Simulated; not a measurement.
The numbers below are computed, except where a source is named.
The astatine ion At63+, 22 electrons, occupied as [Ar] 3d4. Level of theory: scalar-relativistic Kohn-Sham, PBEsol, spin-unpolarised, spherical densities, finite nucleus; Fermi nuclear charge, rms radius 5.5391 fm (a radial shooting solver on a logarithmic mesh with Libxc functionals).

Normalised radial functions P(r) = r R(r), r in bohr:

| r | 2s | 2p |
|---|---|---|
| 0.000816 | 0.8194 | 0.0213 |
| 0.001013 | 0.9525 | 0.0303 |
| 0.001257 | 1.1016 | 0.0431 |
| 0.00156 | 1.2660 | 0.0612 |
| 0.001936 | 1.4434 | 0.0868 |
| 0.002403 | 1.6291 | 0.1230 |
| 0.002982 | 1.8152 | 0.1741 |
| 0.003701 | 1.9891 | 0.2455 |
| 0.004593 | 2.1324 | 0.3447 |
| 0.005701 | 2.2197 | 0.4810 |
| 0.007075 | 2.2180 | 0.6655 |
| 0.008781 | 2.0876 | 0.9106 |
| 0.01081 | 1.8005 | 1.2146 |
| 0.01342 | 1.2973 | 1.6084 |
| 0.01665 | 0.5639 | 2.0795 |
| 0.02067 | -0.3863 | 2.6089 |
| 0.02565 | -1.4855 | 3.1518 |
| 0.03184 | -2.5979 | 3.6325 |
| 0.03951 | -3.5271 | 3.9486 |
| 0.04904 | -4.0579 | 3.9922 |
| 0.06086 | -4.0361 | 3.6907 |
| 0.07554 | -3.4573 | 3.0553 |
| 0.09375 | -2.5077 | 2.2078 |
| 0.1164 | -1.4992 | 1.3496 |
| 0.1433 | -0.7349 | 0.6918 |
| 0.1778 | -0.2669 | 0.2696 |
| 0.2207 | -0.0691 | 0.0769 |
| 0.2739 | -0.0118 | 0.0149 |
| 0.3399 | -0.0012 | 0.0018 |
| 0.4218 | -0.0001 | 0.0001 |
| 0.5236 | 0.0000 | 0.0000 |

2s: eigenvalue -21884 eV, 1 radial node at r = 0.0190 bohr, <r> = 0.0640 bohr, 90 % of the charge inside 0.0995 bohr. 2p: eigenvalue -19311.0 eV, 0 radial nodes, <r> = 0.0584 bohr, 90 % of the charge inside 0.0953 bohr.

The run behind this took 0.09 s on one thread (processor not recorded).
